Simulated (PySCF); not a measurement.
A GIAO shielding run with PySCF 2.14 (density fitting, non-relativistic, gas phase) on `O=C(O)[C@]1(F)C[SiH2]O[SiH2]1`, C3H7FO3Si2:

```
$ OMP_NUM_THREADS=1 python probes_run.py task.json out

{"job": {"kind": "nmr", "xc": "PBE0", "basis": "pcSseg-1"}, "charge": 0, "multiplicity": 1}
O      0.522005    -1.019994    -1.635634
C      1.224946    -0.379844    -0.886909
O      2.445245     0.038067    -1.227177
C      0.751145     0.095606     0.436060
F      1.822525     0.363544     1.279713
C     -0.204543    -0.921120     1.050488
Si    -1.873170    -0.678040     0.161191
O     -1.699423     0.938478    -0.189258
Si    -0.288399     1.699534     0.028675
H      2.668611    -0.273488    -2.118449
H     -0.300827    -0.693543     2.113411
H      0.205487    -1.927265     0.968345
H     -2.080743    -1.383868    -1.086500
H     -2.993040    -0.712356     1.097906
H     -0.306446     2.534813     1.219266
H      0.099029     2.328422    -1.222540
```

Hardware: 1 thread of an Arm Neoverse V1, shared host. The job also computes population analyses, field gradients, ring-centre shieldings.

Task: How large is the calculation?

Result: 86 electrons, 202 basis functions and 1097 auxiliary functions.

Task: How long does it take, and how much memory does it need?

Result: 51 s of wall time, with 15 SCF cycles and 5 response iterations; peak memory 0.92 GiB. Times on a shared host scatter by some tens of per cent.
